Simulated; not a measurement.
The numbers below are computed, except where a source is named.
All-electron atom: Se2+ in [Ar] 3d10 4s1 4p3 (not the ground configuration). Code: a radial shooting solver on a logarithmic mesh with Libxc functionals. Model: scalar-relativistic Kohn-Sham, LDA (Slater exchange, Perdew-Wang correlation), spin-unpolarised, spherical densities, finite nucleus; Fermi nuclear charge, rms radius 4.14 fm.

Normalised radial functions P(r) = r R(r), r in bohr:

r              4p
0.001968   0.0006
0.002625   0.0011
0.003501   0.0018
0.004669   0.0031
0.006228   0.0053
0.008306   0.0089
0.01108    0.0149
0.01478    0.0245
0.01971    0.0395
0.02629    0.0621
0.03506    0.0941
0.04676    0.1354
0.06237    0.1814
0.08318    0.2192
0.1109     0.2250
0.1468     0.1716
0.1958     0.0378
0.2611    -0.1554
0.3483    -0.3274
0.4645    -0.3631
0.6196    -0.1897
0.8264     0.1555
1.102      0.5316
1.47       0.7661
1.961      0.7548
2.615      0.5341
3.488      0.2614
4.652      0.0813
6.205      0.0142
8.275      0.0012
11.04      0.0000

4p: eigenvalue -26.408 eV, 2 radial nodes at r = 0.208, 0.734 bohr, <r> = 1.96 bohr, 90 % of the charge inside 2.93 bohr.

The run behind this took 0.1 s of wall time on one thread (processor not recorded).
